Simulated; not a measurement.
CH9BSi2 can be A, `B[SiH2]C[SiH3]`, or B, `B[SiH](C)[SiH3]`.

Program: an electronic-structure code. Geometries: PBE0-D4/def2-TZVP. ΔE: electronic, gas phase. CCSD(T)/CBS is the MP2 limit (def2-TZVPP, def2-QZVPP) plus CCSD(T) − MP2 in def2-TZVPP, frozen cores. DFT in def2-TZVPP. B3LYP here is the variant with VWN-RPA as its local correlation; programs differ in this. One conformer a species, not always the lowest.

**Question.** Which isomer does CCSD(T)/CBS put lower? Give the gap. (An estimate is asked.)

**Answer.** The calculation gave: B, by 5.4 kJ/mol.

**Question.** Give E(B) − E(A) in kJ/mol with B2PLYP, PBE-D4, PBE0-D4, HF/def2-TZVPP, B3LYP-D4, r2SCAN-D4, MP2/def2-TZVPP. (Best estimate.)

**Answer.** Computed: B2PLYP -6.2, PBE-D4 -23.4, PBE0-D4 -17.3, HF/def2-TZVPP 6.7, B3LYP-D4 -10.7, r2SCAN-D4 -15.2, MP2/def2-TZVPP -0.7. The order is the other way round with HF/def2-TZVPP.

Largest T1 diagnostic: 0.013.

In def2-TZVPP, CCSD(T) changes the Hartree–Fock value by −12.2 kJ/mol (the triples alone add −2.2 kJ/mol) and MP2 changes it by −7.4 kJ/mol. From PBE to PBE0 (25 % exact exchange), in def2-TZVPP and without D4, E(B) − E(A) moves by +6.2 kJ/mol.

Wall times of runs on species here (13 atoms): PBE-D4/def2-TZVPP single point (2 runs), 2.6 to 2.7 s each; PBE0-D4/def2-TZVP vibrational analysis, 2.6 min. They ran on 4 threads of Arm Neoverse V1. The hosts were shared with other jobs. The program was a development build.
